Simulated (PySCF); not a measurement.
## Finite-field polarisability of Br⁺ (bromine, charge +1)

[Ar] 3d10 4s2 4p4, high-spin 3P determinant. All numbers are calculated (PySCF 2.14, no relativity, point nucleus, in def2-QZVPPD). Frozen: [Ar] 3d10. Energy changes in a uniform field (μhartree):

```json
{"axis": "x", "F (au)": "0.004", "HF": "-97.676", "MP2": "-97.425", "CCSD": "-97.222", "CCSD(T)": "-97.298"}
{"axis": "x", "F (au)": "0.008", "HF": "-390.752", "MP2": "-389.752", "CCSD": "-388.943", "CCSD(T)": "-389.247"}
{"axis": "y", "F (au)": "0.004", "HF": "-102.458", "MP2": "-102.879", "CCSD": "-102.661", "CCSD(T)": "-102.858"}
{"axis": "y", "F (au)": "0.008", "HF": "-409.958", "MP2": "-411.648", "CCSD": "-410.776", "CCSD(T)": "-411.563"}
```

By symmetry the remaining axis equals x.

Q: Derive α along x at CCSD(T) from the two fields.

A: With ΔE = −αF²/2 − γF⁴/24, α = −(16 ΔE(F) − ΔE(2F))/(6F²) = 12.16 bohr³.

Q: And the mean polarisability at each level?

A: The components xx, yy, zz at CCSD(T) are 12.16, 12.86, 12.16, the third axis being equal by symmetry to one of the two computed. Means: HF 12.41, MP2 12.40, CCSD 12.38, CCSD(T) 12.39 bohr³.
